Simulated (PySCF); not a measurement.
Structure with atom numbers: `[N:1]#[C:2][CH2:3][CH2:4][c:5]1[cH:6][n:7][o:8][c:9]1[SiH3:10]`. Each H is labelled by its parent atom.

PySCF 2.14.0 with density-fitted response routines calculation with geometry from GFN2-xTB and shieldings: GIAO PBE0/pcSseg-1; no solvent model, a single conformation, relativity neglected, equivalent nuclei averaged.

References, each an isolated molecule treated in the same way: 13C (σref 186.93) and 1H (σref 31.72) and 29Si (σref 349.16) vs TMS; 15N (σref 267.73) against NH3; 17O (σref 336.08) against H2O.

```json
{"atoms": "O8", "nucleus": "17O", "count": "1", "Hirshfeld charge": "-0.02", "δ (ppm)": "435.0"}
{"atoms": "H(C6)", "nucleus": "1H", "count": "1", "Hirshfeld charge": "0.07", "δ (ppm)": "8.21"}
{"atoms": "N7", "nucleus": "15N", "count": "1", "Hirshfeld charge": "-0.11", "δ (ppm)": "442.5"}
{"atoms": "C4", "nucleus": "13C", "count": "1", "Hirshfeld charge": "-0.05", "δ (ppm)": "24.4"}
{"atoms": "C9", "nucleus": "13C", "count": "1", "Hirshfeld charge": "-0.03", "δ (ppm)": "175.0"}
{"atoms": "H(C4)", "nucleus": "1H", "count": "2", "Hirshfeld charge": "0.05", "δ (ppm)": "?"}
{"atoms": "H(C3)", "nucleus": "1H", "count": "2", "Hirshfeld charge": "0.07", "δ (ppm)": "?"}
{"atoms": "C5", "nucleus": "13C", "count": "1", "Hirshfeld charge": "-0.04", "δ (ppm)": "133.1"}
{"atoms": "H(Si10)", "nucleus": "1H", "count": "3", "Hirshfeld charge": "-0.07", "δ (ppm)": "4.65"}
{"atoms": "C6", "nucleus": "13C", "count": "1", "Hirshfeld charge": "-0.02", "δ (ppm)": "152.8"}
{"atoms": "N1", "nucleus": "15N", "count": "1", "Hirshfeld charge": "-0.21", "δ (ppm)": "?"}
{"atoms": "Si10", "nucleus": "29Si", "count": "1", "Hirshfeld charge": "0.32", "δ (ppm)": "-89.3"}
{"atoms": "C3", "nucleus": "13C", "count": "1", "Hirshfeld charge": "-0.04", "δ (ppm)": "?"}
{"atoms": "C2", "nucleus": "13C", "count": "1", "Hirshfeld charge": "0.09", "δ (ppm)": "125.0"}
```

**Question.** Estimate the values marked ?.

**Answer.** 
- C3: 21.9 ppm, sp3 CH2 α to a nitrile; saturated and bonded to C and H only
- H(C4): 2.92 ppm, hydrogen on an sp3 CH2 on an aromatic ring; benzylic-type position, deshielded by the ring
- H(C3): 2.38 ppm, hydrogen on an sp3 CH2 α to a nitrile
- N1: 304.1 ppm, nitrile nitrogen

Shifts are as computed. Against solution values, carbons near 30 ppm lie about +3 ppm off and those near 130 ppm about +5 ppm. Of 1211 compounds with measured shifts, 218 miss one by over three times the rms of a fit or turn the order of signals round; such compounds aren't used in these exercises. Unscaled 17O shifts of doubly bonded oxygen tend to come out too high, by tens of ppm or more. Experimental scales use liquid or dissolved standards, which lie at an offset from isolated NH3 (liquid NH3: subtract about 20 ppm) and H2O (liquid H2O: subtract about 36 ppm). Unscaled 15N shifts of sp2 nitrogen come out 20 to 40 ppm too high even then.

Time and hardware: the PBE0/pcSseg-1 NMR shielding run behind this (18 atoms in its input) took 76 s on one thread of Arm Neoverse N1, with a peak memory of 1 GiB. The host was shared, so the time is rough.
